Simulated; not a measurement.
Complexes of Fe with 6 d electrons: binding per atom (eV) at several levels, gas phase, relaxed structures. Core potentials for I in the def2 sets, no spin–orbit coupling. Binding counts from free atoms in the multiplicity of their measured ground term, without zero-point energy. Singlets are spin-restricted. Names give formal oxidation states. A dash marks a value that wasn't run or was left out as unsound. The structures are stationary points that may keep the symmetry of their start. Remarks come from the PBE and PBE0 runs and from stability tests at other levels; not every state was tested. HOMO above LUMO (over both spins in singlets and doublets, within one spin in higher multiplets; at PBE or PBE0), or a gap under 0.15 eV within one spin, warns that the state may not be the lowest or that an electron is smeared out.

```csv
species,state,geometry,PBE-D4/def2-SVP,PBE-D4/def2-TZVP,r2SCAN-D4/def2-TZVP,PBE0-D4/def2-SVP,remarks
Fe(NH2)2 (FeN2H4),quintet,PBE0-D4/def2-TZVP,3.31,3.31,3.20,3.14,–
FeCpI(PF3)2 (C5H5F6FeIP2),singlet,PBE0-D4/def2-SVP,4.60,4.59,4.43,4.34,restricted SCF unstable in HF
FeMe2 (C2H6Fe),quintet,PBE0-D4/def2-TZVP,3.56,3.52,3.50,3.51,–
Fe(fmdiPr)2 (C14H30FeN4),quintet,r2SCAN-D4/def2-SVP,–,4.30,4.20,–,no other spin run
Fe(mmp)2 (C10H22FeO4),quintet,r2SCAN-D4/def2-SVP,4.31,4.24,4.17,4.23,–
trans-Fe(CN)2(en)2 (C6H16FeN6),singlet,r2SCAN-D4/def2-SVP,4.30,4.25,4.09,4.14,restricted SCF unstable in HF
FeBr2,quintet,PBE-D4/def2-TZVP,2.65,2.58,2.62,2.52,gap within one spin near zero
FeCpCl(CO)(PF3) (C6H5ClF3FeOP),singlet,r2SCAN-D4/def2-SVP,4.95,4.90,4.71,4.67,"restricted singlet, untested"
```

Task: Estimate the column for PBE0-D4/def2-TZVP.

Result: Fe(NH2)2 (FeN2H4) 3.18; FeCpI(PF3)2 (C5H5F6FeIP2) 4.36; FeMe2 (C2H6Fe) 3.50; Fe(fmdiPr)2 (C14H30FeN4) 4.22; Fe(mmp)2 (C10H22FeO4) 4.17; trans-Fe(CN)2(en)2 (C6H16FeN6) 4.10; FeBr2 2.54; FeCpCl(CO)(PF3) (C6H5ClF3FeOP) 4.65.

Cost: 83 timed runs behind this (inputs of 3 to 49 atoms) took 1.9 s to 3.5 min of wall time each (median 15 s), on 2 to 6 threads of various AMD EPYC, Arm Neoverse and Intel Xeon processors, plus one NVIDIA H100 GPU for 40 of the runs. Among them: PBE-D4/def2-SVP single point (12 runs, 3 to 37 atoms), 1.9 to 22 s each on 2 to 6 threads, plus one NVIDIA H100 GPU for 2 of the runs; PBE0-D4/def2-TZVP relaxation (2 runs, 7 to 9 atoms), 54 s to 2.6 min each on 2 threads. This isn't a like-for-like benchmark. The hosts and some GPUs were shared, so the times are rough. The program was a development build.
